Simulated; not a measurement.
The numbers below are computed, except where a source is named.
All-electron atom: the polonium ion Po76+ in [He] 2s2 2p4. Level of theory: scalar-relativistic Kohn-Sham, SCAN, spin-polarised, spherical densities, finite nucleus; open shells are filled with parallel spins first (spin-orbit coupling, left out, can overturn this in heavy ions); meta-GGA in the generalised Kohn-Sham scheme; Fermi nuclear charge, rms radius 5.5628 fm (a radial shooting solver on a logarithmic mesh with Libxc functionals).

Radial electron density D(r) = 4 pi r^2 rho(r):

r (bohr),D(r) (e/bohr),spin D(r)
0.00156,24.85,0.00512
0.001731,28.46,0.00776
0.001921,32.48,0.0115
0.002148,37.30,0.0174
0.002384,42.24,0.0253
0.002645,47.62,0.0364
0.002958,53.89,0.0535
0.003283,60.10,0.0760
0.003642,66.62,0.107
0.004074,73.88,0.155
0.004521,80.69,0.217
0.005016,87.40,0.302
0.00561,94.29,0.429
0.006225,100.1,0.592
0.006908,105.1,0.812
0.007726,109.3,1.13
0.008573,111.8,1.54
0.009513,112.7,2.07
0.01064,111.8,2.82
0.01181,109.3,3.72
0.0131,105.2,4.88
0.01465,99.43,6.44
0.01626,93.43,8.24
0.01804,87.44,10.4
0.02002,82.22,12.9
0.02239,78.29,16.0
0.02484,76.85,19.1
0.02757,77.84,22.4
0.03083,81.48,25.9
0.03421,86.58,28.8
0.03796,92.22,31.1
0.04246,97.28,32.5
0.04712,99.47,32.6
0.05228,97.99,31.5
0.05848,91.61,28.8
0.06489,81.44,25.1
0.072,68.19,20.7
0.08053,52.27,15.7
0.08936,37.82,11.3
0.09915,25.22,7.54
0.1109,14.75,4.42
0.1231,8.081,2.44
0.1365,3.966,1.21
0.1527,1.609,0.498
0.1695,0.6057,0.191
0.188,0.1964,0.0631
0.2086,0.05404,0.0177
0.2334,0.01098,0.00370
0.259,0.002026,0.000700
0.2873,0.0002989,0.000106

D(r) has 2 maxima, at r = 0.00959, 0.0479 bohr, and minima at 0.0250 bohr, inside which lie 2.12 electrons.

The calculation behind this took 0.09 s of wall time on one thread of Arm Neoverse V2. The host was shared with other jobs, which can slow a run.
